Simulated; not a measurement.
All-electron atom: neutral sulfur in [He] 2s2 2p5 3s2 3p4 3d1 (not the ground configuration).

All-electron calculation, Dirac Kohn-Sham, exchange-only PBE, spin-unpolarised, spherical densities, point nucleus; open shells fill j = l - 1/2 first. Program: a radial shooting solver on a logarithmic mesh with Libxc functionals.

Energy parts (eV):
| part | energy |
|---|---|
| total | -10672.236 |
| kinetic | 10735.329 |
| electron-nucleus | -25213.914 |
| Hartree | 4451.812 |
| exchange | -645.462 |

Orbitals (lengths in bohr, moments of r in powers of bohr; <r^-3> diverges for s and p1/2):
| orbital | occ. | eigenvalue (eV) | <r^-3> | <r^4> | <r^2> |
|---|---|---|---|---|---|
| 1s1/2 | 2 | -2448.241 | - | 0.0004109 | 0.01262 |
| 2s1/2 | 2 | -238.8934 | - | 0.1218 | 0.2606 |
| 2p1/2 | 2 | -186.5674 | - | 0.1079 | 0.2258 |
| 2p3/2 | 3 | -185.2162 | 85.79 | 0.1098 | 0.2279 |
| 3s1/2 | 2 | -24.8882 | - | 12.89 | 2.784 |
| 3p1/2 | 2 | -13.5434 | - | 25.61 | 3.725 |
| 3p3/2 | 2 | -13.4237 | 7.649 | 26.06 | 3.757 |
| 3d3/2 | 1 | -0.3687 | 0.06379 | 24000 | 94.17 |
| 3d5/2 | 0 | -0.3678 | 0.06322 | 24170 | 94.57 |

The highest occupied level is 3d3/2 at -0.369 eV. Summed over all electrons, <r^2> = 116.4 bohr^2, which gives a Langevin (diamagnetic) susceptibility term of -92.2 x 10^-6 cm^3/mol. The density falls to 0.001 e/bohr^3 at r = 3.95 bohr.

Run on one thread of a shared host, so times are rough (Intel(R) Xeon(R) Platinum 8559C): 0.08 s of CPU time, 0.08 s wall, 15 iterations on 2597 mesh points.
